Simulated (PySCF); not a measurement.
## Computed vibrations of [Tm(CO3)]+

[Tm(CO3)]+ (singlet in the valence; each metal's 4f electrons, 12 of them, lie in its core potential, out of spins and levels). PySCF 2.14.0, RKS PBE0, Tm lcecp-1-SVP with ECP58, O def2-SVP, C def2-SVP; non-relativistic Hamiltonian with scalar-relativistic core potentials where named; density fitting; no spin-orbit coupling. Central differences of gradients.

```xyz
5

Tm    0.0000    0.0000   -0.6134
O     1.1005    0.0000    1.0243
O    -1.1005    0.0000    1.0243
C     0.0000    0.0000    1.8612
O     0.0000    0.0000    3.0337
```

Run from Python with OMP_NUM_THREADS=2. Where DIIS fails, smearing, a level shift and second-order steps follow.
It took 38 s on 2 threads of Arm Neoverse V1, with other jobs on the host.

**Question.** What are the harmonic wavenumbers and infrared intensities?

**Answer.** Modes are labelled in C2v; negative numbers are unstable modes, those under 60 cm⁻¹ near the noise; a finer grid moves soft modes by up to 10 cm⁻¹.
```tsv
cm⁻¹	km/mol	symmetry
140	7.6	b1
382	0.9	b2
403	28.4	a1
636	6.0	b2
796	32.0	b1
829	102.5	a1
937	126.2	a1
1014	246.1	b2
2022	561.4	a1
```

**Question.** Is this a minimum?

**Answer.** Yes. Ideal gas at 298.15 K and 1 bar: S = 315.5 J/(mol K), Cp = 66.4 J/(mol K), H − H(0 K) = 14.3 kJ/mol (rigid rotor, harmonic modes, spin degeneracy alone, that of the 4f electrons in the core included).

An lcecp potential fixes the number of 4f electrons, so in runs with it no electron can move into or out of that shell.
